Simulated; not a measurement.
Rn72+, configuration [Ne] 3s2 3p2.

All-electron calculation, Dirac Kohn-Sham, PBE, spin-unpolarised, spherical densities, finite nucleus; open shells fill j = l - 1/2 first; Fermi nuclear charge, rms radius 5.6915 fm. Program: a radial shooting solver on a logarithmic mesh with Libxc functionals.

Energy parts (eV):
part                       energy
total                  -462828.16
kinetic                 575556.86
electron-nucleus      -1070442.66
Hartree                  37318.75
exchange-correlation     -5261.11

Orbitals (lengths in bohr, moments of r in powers of bohr):
orbital  occ.  eigenvalue (eV)      <r^2>      <r>
1s1/2       2        -104912.2  0.0003151  0.01504
2s1/2       2        -24166.03   0.004587  0.06184
2p1/2       2        -23582.33   0.003191  0.05041
2p3/2       4        -20764.67   0.004302  0.05953
3s1/2       2        -9773.277    0.02613   0.1509
3p1/2       2        -9560.144    0.02315   0.1408
3p3/2       0        -8797.479    0.02763   0.1544

The highest occupied level is 3p1/2 at -9560.1 eV. The density falls to 0.001 e/bohr^3 at r = 0.46 bohr.

Cost: the calculation behind this took 0.04 s of wall time on one thread (processor not recorded).
